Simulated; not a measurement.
Computed order of ionisation of polonium. At each step one electron was removed from each of the four highest sub-shells of the ion before, moves of one valence electron (up to charge 6) and mostly the configuration listed by NIST too were tried, and the lowest configuration was kept. All-electron calculation, scalar-relativistic Kohn-Sham, r2SCAN, spin-polarised, spherical densities, finite nucleus; meta-GGA in the generalised Kohn-Sham scheme; Fermi nuclear charge, rms radius of each element as measured or else 0.836 A^(1/3) + 0.57 fm. Program: a radial shooting solver on a logarithmic mesh with Libxc functionals. Open shells are filled with parallel spins first.

species  lowest configuration found  NIST configuration  margin to the next tried (eV)  IE (eV)  NIST IE (eV)       kind
Po                         [Hg] 6p4                same                         11.545    7.886         8.418       exp.
Po+                        [Hg] 6p3                same                         12.460   18.173            19  semi-emp.
Po2+                       [Hg] 6p2                same                          9.757   26.346            27  semi-emp.
Po3+                       [Hg] 6p1                same                         11.322   34.647            36     theory
Po4+                           [Hg]                same                         13.410   58.952            57     theory
Po5+             [Xe] 4f14 5d10 6s1                same                         16.064   71.412            69     theory
Po6+                 [Xe] 4f14 5d10                same                         24.805   110.79           108     theory
Po7+                  [Xe] 4f14 5d9                same                         77.136   129.11           125     theory
Po8+                  [Xe] 4f14 5d8                same                         78.450   147.95           146     theory
Po9+                  [Xe] 4f14 5d7                same                         79.806   167.20           166     theory
Po10+                 [Xe] 4f14 5d6                same                         81.231   186.66           186     theory
Po11+                 [Xe] 4f14 5d5                same                         82.836   214.73           209     theory
Po12+                 [Xe] 4f14 5d4                same                         76.115   235.98           235     theory
Po13+                 [Xe] 4f14 5d3                same                         78.639   257.61           257     theory

Reference values: NIST Atomic Spectra Database (exp. = measured, semi-emp. = semi-empirical, theory = theoretical value adopted there). Open shells are spherical and high-spin; term and fine-structure splittings are not resolved. Spin-orbit splitting is averaged out at the scalar-relativistic level.

Beside tabulated values, note that scalar-relativistic runs lack spin-orbit coupling.

Run times: 15 timed runs behind this needed 0.34 to 5.2 s of wall time each (median 0.38 s), on one thread (processor not recorded).
